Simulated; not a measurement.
Geometry (Å), basis def2-TZVPP:
```xyz
2

Cu     0.00000     0.00000    -0.04944
H      0.00000     0.00000     1.43366
```

Output of a run of the program:

```
WARN dft: RAYON_NUM_THREADS=1 ignored (pool sized by the plan → 1); use --threads N
Functional definition: PBE
integrals: 0.03 GiB planned
533 factors; integrals over basis functions are off by at most 1.2e-3 eV
mean field: 0.21 GiB planned
mean field evaluation 1: about -44646.3774 eV, gradient 5.3e1 eV
mean field evaluation 2: about -44646.3665 eV, gradient 5.3e1 eV
mean field evaluation 4: about -44647.1401 eV, gradient 3.4e1 eV
mean field evaluation 8: about -44649.7108 eV, gradient 2.4e-1 eV
mean field evaluation 16: about -44649.7100 eV, gradient 7.4e-6 eV
mean field evaluation 32: about -44541.3044 eV, gradient 2.1e2 eV
mean field -44649.71001450 eV, -1640.8465783725 hartree, gradient 7.8e-6 eV, S^2 0.000000; 0 other end points of the search recorded, 0 dependent functions left out
9 core orbitals not correlated
reference -44611.13326596 eV, -1639.4289090117 hartree; 6, 6 occupied and 63, 63 virtual orbitals, 533 factors
Total energy: -44629.31146642 eV, -1640.0969455573 hartree
```

Question: Write an input that produces this run.

Answer: Several could match; the one computed here: 
Input:
```yaml
crystal:
  periodic: [false, false, false]
  atoms:
    - {symbol: Cu, position_ang: [-0.00000000, -0.00000000, -0.04943660]}
    - {symbol: H, position_ang: [0.00000000, 0.00000000, 1.43366134]}
basis:
  gaussian:
    orbitals: def2-TZVPP
hamiltonian:
  xc: pbe
magnetization: {spin_polarized: false}
correlation: {method: rpa, electrons: outside_noble_gas}
```
